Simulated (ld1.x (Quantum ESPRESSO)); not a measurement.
**Ta: TM pseudisation with PBEsol, fully relativistic reference atom.**

| Item | Value |
| --- | --- |
| Element | tantalum (Ta) |
| Generator | ld1.x (Quantum ESPRESSO) 7.5 |
| Type | norm-conserving Troullier–Martins (Kleinman–Bylander form) |
| Functional | PBEsol |
| Relativity | fully relativistic |
| Frozen core | [Kr] 4d10 4f14 |
| Valence charge | 13 |
| Reference configuration | 5s2 5p6 5d3 6s2 6p0 |
| Partial waves | 5p (bound): rc 1.35 bohr; 5d (bound): rc 1.90 bohr; 5s (bound): rc 1.90 bohr |
| Local potential | the s channel |
| Core correction | a·sin(br)/r model core inside 1.00 bohr |

Open shells are filled in proportion to 2j + 1 (rel_dist='average').

Occupied shells without a wave of their own: 6s. They enter only through the test configuration that unscreens the potential, and ld1.x also counts them in the model core charge.

**Question.** Is a potential produced?

**Answer.** No. ld1.x (Quantum ESPRESSO) 7.5 stopped with "run_pseudo: Errors in PS-KS equation": the pseudo-atom solver did not find the valence states with the expected number of nodes, which is the usual sign of a ghost state. Before that it printed "Warning: n=2, l=1 expected 0 nodes, found 1".

The calculation behind this lasted 0.93 s of wall time on one thread (processor not recorded).
